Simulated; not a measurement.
Reactions of FH3SSi2, SMILES `F[SiH]1[SiH2]S1`.

Gas-phase electronic energies from the program, PBE0-D4/def2-TZVP geometries. CBS: MP2 limit from def2 TZ/QZ plus the TZ coupled-cluster correction, frozen cores. This one scheme is used for every species. Double bonds are as drawn, so ΔE can hold a change between cis and trans. def2 core potentials past Kr. For Ga, Nb, Sn outer-core shells are correlated without core-valence functions, which leaves a few kJ/mol of doubt a bond. Scalar relativity is left out up to krypton. One conformer a species, not always the lowest. Close contacts that the SMILES don't draw, and that count in the energies: S···Al 2.50 Å in `[CH3][AlH][CH2]S`.

```csv
reaction,MP2/CBS(def2) (kcal/mol),CCSD(T)/CBS(def2) (kcal/mol)
`F[SiH]1[SiH2]S1` + SiH₄ → `[SiH3][SiH]1[SiH2]S1` + H–F,27.0,26.7
`F[SiH]1[SiH2]S1` + `O[SiH]([SiH3])S` → `[SiH2]1[SiH2]S1` + `O[Si](F)([SiH3])S`,-6.4,-6.5
`F[SiH]1[SiH2]S1` + `C#[C][SnH]([CH3])[Cl]` → `Cl[SiH]1[SiH2]S1` + `C#[C][SnH]([CH3])[F]`,16.4,16.4
`F[SiH]1[SiH2]S1` + `[NH2][Nb](=[O])([Cl])[Cl]` → `N[SiH]1[SiH2]S1` + `[O]=[Nb]([F])([Cl])[Cl]`,5.5,5.0
`F[SiH]1[SiH2]S1` + `[CH3][AlH][CH2]S` → `C[SiH]1[SiH2]S1` + `[F][AlH][CH2]S`,-11.8,-11.2
`F[SiH]1[SiH2]S1` + `C/C=C(\O)[SiH3]` → `O[SiH]1[SiH2]S1` + `C/C=C(\F)[SiH3]`,10.1,9.3
`F[SiH]1[SiH2]S1` + `OC(F)(F)[SiH3]` → `[SiH3][SiH]1[SiH2]S1` + `OC(F)(F)F`,29.9,28.0
`F[SiH]1[SiH2]S1` + `[NH2][AlH][GaH2]` → `[NH2][AlH][SiH]1[SiH2]S1` + `[F][GaH2]`,3.6,4.7
`F[SiH]1[SiH2]S1` + `C#C[Si](C)(Cl)Cl` → `C[Si]1(F)[SiH2]S1` + `C#C[SiH](Cl)Cl`,1.2,1.0
```

Largest T1 diagnostic: 0.021, for `[NH2][Nb](=[O])([Cl])[Cl]`.

Wall times of runs on species here (2 to 13 atoms): PBE0-D4/def2-TZVP relaxation (27 runs), 0.76 to 57 s each; PBE0-D4/def2-TZVP vibrational analysis (22 runs), 1.2 s to 4.8 min each. They ran on 2 to 4 threads of various AMD EPYC, Arm Neoverse and Intel Xeon processors (where recorded). Some hosts were shared with other jobs. The program was a development build.
